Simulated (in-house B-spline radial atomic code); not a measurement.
Atomic self-consistent-field run: the seaborgium ion Sg²⁺. Level of theory: scalar-relativistic (X2C) CAM-B3LYP, spin-polarised, spherical fractional occupations, exact exchange averaged over the configuration, Fermi nucleus of rms radius 5.96664 fm; calculated with a radial B-spline atomic code at the basis-set limit.

Command:
```bash
python run_scf.py task.json out
```
Settings (nuclear radius in fm, mass in u):
```
Z                106
configuration    [Rn] 5f14 6d3 7s1
hamiltonian      x2c
method           camb3lyp
spin_polarised   True
nucleus          fermi
rms_radius       5.96664
atomic_mass      269.12849
speed_of_light   137.035999084
exact_exchange   averaged over the configuration
```

Output (hartree, bohr):
```
 radial grid: 80 intervals, B-splines of order 8, outer radius 60 bohr

 iter        energy (Eh)    residual
    1      -40528.137121    2.55e+00
    2      -40532.502062    3.14e-01
    3      -40533.132521    9.67e-02
    4      -40533.169630    4.08e-02
    5      -40533.172762    9.83e-03
    6      -40533.173262    2.65e-03
    7      -40533.173358    9.72e-04
    8      -40533.173384    3.01e-05
    9      -40533.173384    3.66e-06
   10      -40533.173384    5.17e-07

 total energy                    -40533.17338
 kinetic                           54740.8797
 electron-nucleus                -109372.2003
 Hartree                           14740.3513
 exact exchange                     -127.9256
 exchange-correlation               -514.2786

 orbital      occ     eigenvalue          <r>       <r^2>       <1/r>       r_max
 1s up      1.000     -6063.8741   0.00983946 0.000144978     198.893    0.004932
 1s down    1.000     -6063.8729   0.00983946 0.000144978     198.893    0.004932
 2s up      1.000     -1203.0177    0.0443748    0.002414     48.9936     0.03786
 2s down    1.000     -1203.0138    0.0443747  0.00241399     48.9936     0.03786
 2p up      3.000      -951.1944    0.0435345   0.0023504     30.2689     0.03317
 2p down    3.000      -951.1910    0.0435344  0.00235039      30.269     0.03317
 3s up      1.000      -318.4379     0.117483   0.0159836     16.6836      0.1096
 3s down    1.000      -318.4365     0.117483   0.0159836     16.6835      0.1096
 3p up      3.000      -250.2847     0.124538   0.0181426      11.836      0.1152
 3p down    3.000      -250.2836     0.124538   0.0181425      11.836      0.1152
 3d up      5.000      -198.4863     0.115809   0.0156749     10.3428     0.09557
 3d down    5.000      -198.4839     0.115809    0.015675     10.3428     0.09557
 4s up      1.000       -88.7554       0.2528   0.0723665     6.91826      0.2431
 4s down    1.000       -88.7519     0.252802   0.0723676     6.91809      0.2431
 4p up      3.000       -66.4590     0.277269   0.0875005     5.28723      0.2653
 4p down    3.000       -66.4561     0.277267    0.087499      5.2872      0.2653
 4d up      5.000       -46.9466     0.288531   0.0957627     4.62238      0.2697
 4d down    5.000       -46.9428     0.288531   0.0957624     4.62233      0.2697
 5s up      1.000       -22.2201     0.507281    0.288011     3.09269      0.4892
 5s down    1.000       -22.2121     0.507323    0.288061      3.0924      0.4892
 5p up      3.000       -14.8708     0.576351    0.373128     2.44107      0.5491
 5p down    3.000       -14.8638     0.576382    0.373157     2.44081      0.5492
 4f up      7.000       -28.8174     0.276422   0.0883382     4.24725      0.2285
 4f down    7.000       -28.8148     0.276414   0.0883322     4.24734      0.2285
 5d up      5.000        -8.0115      0.66333    0.499446     2.02552      0.6118
 5d down    5.000        -8.0042     0.663149     0.49905     2.02568      0.6118
 6s up      1.000        -4.1760      1.08921     1.32515     1.28627       1.004
 6s down    1.000        -4.1389      1.08418     1.31232     1.29355       1.002
 6p up      3.000        -2.3461      1.36368     2.09093    0.960745       1.214
 6p down    3.000        -2.2719      1.34702      2.0379    0.974423       1.206
 5f up      7.000        -1.9118     0.864737    0.887574     1.51746      0.7049
 5f down    7.000        -1.8958      0.85801    0.871009     1.52602      0.7042
 6d up      3.000        -0.8690       2.0491     4.81556    0.619038       1.691
 7s up      1.000        -0.9032      2.64986     7.82545    0.485328       2.388

 Slater integrals (Eh)
   F0(6d up,6d up)               0.440952
   F2(6d up,6d up)               0.234656
   F4(6d up,6d up)               0.156334
   F0(6d up,7s up)               0.375114
   G2(6d up,7s up)               0.141500
   F0(7s up,7s up)               0.339624
```

Cost of the run: 8.5 s on 1 thread of Intel(R) Xeon(R) 6975P-C, with other jobs on the host.

One-electron X2C: radii and densities carry no picture-change correction, so inner-shell <1/r> comes out high (for 1s by about 2 % at Z = 33, 5 % at 54, 10 % at 75, 30 % at 118) and <r> low.
